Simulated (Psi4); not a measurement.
Intended: Br$_{3}$Ga, charge -1, doublet, geometry from GFN2-xTB (such geometries of metal compounds can be far from the true shape) (a state made from the parent by changing its charge; the spin is typed, not shown lowest) (a gas-phase anion, which may not be bound at this level), SCAN/3-21G in Psi4 1.11.

Here is a job for Psi4.
```
memory 2 GB

molecule mol {
-1 2
  Ga   -0.199158   -0.537757   -0.362012
  Br    2.277422   -0.197570   -0.584350
  Br   -0.740559   -0.864532    2.066714
  Br   -1.360466    1.538401   -1.161725
units bohr
}

set basis 3-21g
set reference uks

energy('scan')
print_variables()
```

It wrote (shortened):

```
   => Loading Basis Set <=

    Name: 3-21G
    Role: ORBITAL
    Keyword: BASIS

         ---------------------------------------------------------
                                   SCF
               by Justin Turney, Rob Parrish, Andy Simmonett
                          and Daniel G. A. Smith
                              UKS Reference
         ---------------------------------------------------------

  ==> Geometry <==

    Molecular point group: c1
    Full point group: C1

    Geometry (in Bohr), charge = -1, multiplicity = 2:

       Center              X                  Y                   Z               Mass
    ------------   -----------------  -----------------  -----------------  -----------------
         GA          -0.199792252351    -0.539469623161    -0.363164877061    68.925573500000
         BR           2.276787747649    -0.199282623161    -0.585502877061    78.918337600000
         BR          -0.741193252351    -0.866244623161     2.065561122939    78.918337600000
         BR          -1.361100252351     1.536688376839    -1.162877877061    78.918337600000

  Running in c1 symmetry.

  Rotational constants: A =      0.08656  B =      0.08656  C =      0.04600 [cm^-1]
  Rotational constants: A =   2595.00220  B =   2595.00156  C =   1379.18130 [MHz]
  Nuclear repulsion = 2199.471064104216111

  Charge       = -1
  Multiplicity = 2
  Electrons    = 137
  Nalpha       = 69
  Nbeta        = 68

  ==> Algorithm <==

  SCF Algorithm Type is DF.
  DIIS enabled.
  MOM disabled.
  Fractional occupation disabled.
  Guess Type is SAD.
  Energy threshold   = 1.00e-06
  Density threshold  = 1.00e-06
  Integral threshold = 1.00e-12

  ==> Primary Basis <==

  Basis Set: 3-21G
    Blend: 3-21G
    Number of shells: 40
    Number of basis functions: 92
    Number of Cartesian functions: 92
    Spherical Harmonics?: false
    Max angular momentum: 2

  ==> DFT Potential <==

   => LibXC <=

    Version 7.1.2
    S. Lehtola, C. Steigemann, M. J. T. Oliveira, and M. A. L. Marques,  SoftwareX 7, 1–5 (2018) (10.1016/j.softx.2017.11.002)

   => Composite Functional: SCAN <=

    SCAN Meta-GGA XC Functional  (10.1103/PhysRevLett.115.036402)
    J. Sun, A. Ruzsinszky, J. P. Perdew  Phys. Rev. Lett. 115, 036402, 2015

    Deriv               =              1
    GGA                 =           TRUE
    Meta                =           TRUE

    Exchange Hybrid     =          FALSE
    MP2 Hybrid          =          FALSE

   => Exchange Functionals <=

[...]
      Ntotal   =  137.0000159227 ; deviation = 1.592e-05

   @Spin Contamination Metric:   1.353658809E-03
   @S^2 Expected:                7.500000000E-01
   @S^2 Observed:                7.513536588E-01
   @S   Expected:                5.000000000E-01
   @S   Observed:                5.000000000E-01

    Orbital Energies [Eh]
    ---------------------

    Alpha Occupied:

[...]
    Alpha Virtual:

[...]
    Beta Occupied:

[...]
    Beta Virtual:

[...]
    Final Occupation by Irrep:
              A
    DOCC [    68 ]
    SOCC [     1 ]
    NA   [    69 ]
    NB   [    68 ]

  @DF-UKS Final Energy: -9597.22483147684034

   => Energetics <=

    Nuclear Repulsion Energy =           2199.4710641042161114
    One-Electron Energy =              -17772.3183245728068869
    Two-Electron Energy =                6327.7918899938667892
    DFT Exchange-Correlation Energy =    -352.1694610021175436
    Empirical Dispersion Energy =           0.0000000000000000
    VV10 Nonlocal Energy =                  0.0000000000000000
    Total Energy =                      -9597.2248314768403361

  UHF NO Occupations:
  HONO-2 :   67  A 1.9999402
  HONO-1 :   68  A 1.9995614
  HONO-0 :   69  A 1.0000000
  LUNO+0 :   70  A 0.0004386
  LUNO+1 :   71  A 0.0000598
  LUNO+2 :   72  A 0.0000579
  LUNO+3 :   73  A 0.0000314

Computation Completed

Properties will be evaluated at   0.000000,   0.000000,   0.000000 [a0]

Properties computed using the SCF density matrix

 Multipole Moments:

 ------------------------------------------------------------------------------------
     Multipole            Electronic (a.u.)      Nuclear  (a.u.)        Total (a.u.)
 ------------------------------------------------------------------------------------

 L = 1.  Multiply by 2.5417464519 to convert [e a0] to [Debye]
 Dipole X            :          0.2690173           -0.0862613            0.1827560
 Dipole Y            :          0.7281323           -0.2329187            0.4952136
 Dipole Z            :          0.4925133           -0.1567983            0.3357150
 Magnitude           :                                                    0.6255724

 ------------------------------------------------------------------------------------

  Variable Map:
  ----------------------------------------------------------------------------
[...]
  Array Variable Map:
  ----------------------------------------------------------------------------
[...]
[...]
```

**Question.** Find the mistake and give the fix.

**Answer.** Units bohr was typed over coordinates in ångström. The run ends without an error, but with the wrong result: -9597.22483 Eh against -9601.60239 Eh for the correct input (4.38 Eh). Signs: nuclear repulsion 2199.47 Eh in place of 1163.91 Eh. Mend: drop the line.
```diff
-units bohr
 }
```
